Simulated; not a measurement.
Problem. The mean radii <r> (bohr) of the occupied orbitals of an atom or ion are listed with their occupations. All-electron calculation, non-relativistic Kohn-Sham, PBE, spin-polarised, spherical densities, point nucleus. Program: a radial shooting solver on a logarithmic mesh with Libxc functionals.

orbital  occ.      <r>
1s up       1  0.01496
1s down     1  0.01496
2s up       1  0.06173
2s down     1  0.06171
2p up       3  0.05196
2p down     3  0.05196
3s up       1   0.1438
3s down     1   0.1439
3p up       3   0.1349
3p down     1   0.1350

Name the element and its charge. Open shells, if any, are filled with parallel spins first.

Solution. Z = 101, mendelevium, charge +85: Md85+ in [Ne] 3s2 3p4. The 1s radius gives Z: for a bare nucleus <r> = 1.5/Z, 0.01485 bohr for Z = 101, and screening makes it slightly larger (0.01496 here). The occupations add up to 16, and the charge is Z minus that.

Cost: the calculation behind this took 0.1 s on one thread (processor not recorded).
